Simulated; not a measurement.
The numbers below are computed, except where a source is named.
All-electron atom: Rf8+ in [Rn] 5f10 (the NIST ground configuration). Level of theory: Dirac Kohn-Sham, Slater X-alpha with alpha = 0.787, spin-unpolarised, spherical densities, finite nucleus; open shells fill j = l - 1/2 first; Fermi nuclear charge, rms radius 5.95 fm (estimated from 0.836 A^(1/3) + 0.57 fm) (a radial shooting solver on a logarithmic mesh with Libxc functionals).

Normalised radial functions P(r) = r R(r) (large component), r in bohr:

```
   r/bohr * 5d3/2 (the largest magnitude, 1.45, reaches the edge; | marks zero)
 0.002346                             *
 0.002709                             *
 0.003129                             *
 0.003613                             *
 0.004173                             *
 0.004781                             *
 0.005521                             *
 0.006377                             *
 0.007364                             *
 0.008505                             *
 0.009822                             *
  0.01134                             |*
   0.0131                             |*
  0.01513                             |*
  0.01747                             | *
  0.02018                             | *
   0.0233                             |  *
  0.02691                             |   *
  0.03108                             |    *
   0.0359                             |     *
  0.04146                             |       *
  0.04788                             |        *
  0.05529                             |         *
  0.06386                             |          *
  0.07375                             |          *
  0.08517                             |         *
  0.09836                             |       *
   0.1136                             |   *
   0.1312                            *|
   0.1515                       *     |
    0.175                  *          |
   0.2021              *              |
   0.2334             *               |
   0.2695                *            |
   0.3113                       *     |
   0.3595                             |  *
   0.4151                             |            *
   0.4756                             |                    *
   0.5493                             |                         *
   0.6344                             |                          *
   0.7326                             |                       *
   0.8461                             |                   *
   0.9771                             |             *
    1.128                             |        *
    1.303                             |    *
    1.505                             | *
    1.738                             |*
    2.007                             *
    2.318                             *
    2.677                             *
    3.092                             *
    3.571                             *
    4.124                             *
```

5d3/2: eigenvalue -310.91 eV, 2 radial nodes at r = 0.129, 0.343 bohr, <r> = 0.662 bohr, 90 % of the charge inside 0.955 bohr.

The run behind this took 0.26 s of wall time on one thread (processor not recorded).
